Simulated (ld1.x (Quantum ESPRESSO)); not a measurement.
## nickel TM: all-electron and pseudo phase curves

* Element: Ni
* Generator: ld1.x (Quantum ESPRESSO) 7.5
* Type: norm-conserving Troullier–Martins (Kleinman–Bylander form)
* Functional: PBE
* Relativity: scalar-relativistic
* Frozen core: [Ne]
* Valence charge: 18
* Reference configuration: 3s2 3p6 3d7 4s0 4p0 (charge +3)
* Partial waves: 3s (bound): rc 1.10 bohr; 3d (bound): rc 0.75 bohr; 3p (bound): rc 1.20 bohr
* Local potential: the p channel
* Core correction: a·sin(br)/r model core, default radius (core density twice the valence density)

The phase is arctan(r·u′/u) with u = r·R(r), unwrapped; energies in Ry, scanned from -13 to 5 Ry. A pole is an energy at which the radial function vanishes at the test radius. The pseudo phase is shifted by a multiple of π to meet the all-electron one at the reference energy, and phase errors are pseudo minus all-electron; the curves can meet again beyond the range given. Levels narrower than the energy grid can be missing from the lists of poles.

Q: For each channel, where are the poles, and over which energies does the pseudopotential scatter like the atom?

A:

```json
{"channel": "s", "radius (bohr)": "1.30", "reference energy (Ry)": "-11.07", "poles, all-electron": "-9.97", "poles, pseudo": "-9.98", "unbroken range about the reference energy with phases within 0.05 rad": "below -2.2", "phase error 1 Ry above the reference energy (rad)": "-0.001"}
{"channel": "p", "radius (bohr)": "1.30", "reference energy (Ry)": "-8.14", "poles, all-electron": "-6.79", "poles, pseudo": "-6.79", "unbroken range about the reference energy with phases within 0.05 rad": "below 2.2", "phase error 1 Ry above the reference energy (rad)": "-0.000"}
{"channel": "d", "radius (bohr)": "1.30", "reference energy (Ry)": "-3.46", "poles, all-electron": "-1.74", "poles, pseudo": "-1.74", "unbroken range about the reference energy with phases within 0.05 rad": "the whole range", "phase error 1 Ry above the reference energy (rad)": "+0.000"}
```

Phases in the d channel:

```json
{"E (Ry)": "-13.00", "all-electron": "1.326", "pseudo": "1.326"}
{"E (Ry)": "-12.04", "all-electron": "1.313", "pseudo": "1.313"}
{"E (Ry)": "-11.08", "all-electron": "1.296", "pseudo": "1.296"}
{"E (Ry)": "-10.12", "all-electron": "1.276", "pseudo": "1.276"}
{"E (Ry)": "-9.16", "all-electron": "1.249", "pseudo": "1.249"}
{"E (Ry)": "-8.20", "all-electron": "1.213", "pseudo": "1.213"}
{"E (Ry)": "-7.24", "all-electron": "1.160", "pseudo": "1.159"}
{"E (Ry)": "-6.28", "all-electron": "1.069", "pseudo": "1.069"}
{"E (Ry)": "-5.32", "all-electron": "0.875", "pseudo": "0.875"}
{"E (Ry)": "-4.36", "all-electron": "0.250", "pseudo": "0.250"}
{"E (Ry)": "-3.40", "all-electron": "-0.995", "pseudo": "-0.995"}
{"E (Ry)": "-2.44", "all-electron": "-1.441", "pseudo": "-1.441"}
{"E (Ry)": "-1.48", "all-electron": "-1.605", "pseudo": "-1.605"}
{"E (Ry)": "-0.52", "all-electron": "-1.699", "pseudo": "-1.698"}
{"E (Ry)": "0.44", "all-electron": "-1.770", "pseudo": "-1.770"}
{"E (Ry)": "1.40", "all-electron": "-1.837", "pseudo": "-1.836"}
{"E (Ry)": "2.36", "all-electron": "-1.911", "pseudo": "-1.910"}
{"E (Ry)": "3.32", "all-electron": "-2.005", "pseudo": "-2.003"}
{"E (Ry)": "4.28", "all-electron": "-2.141", "pseudo": "-2.137"}
```

The calculation behind this took 3 s (wall time) on one thread (processor not recorded).
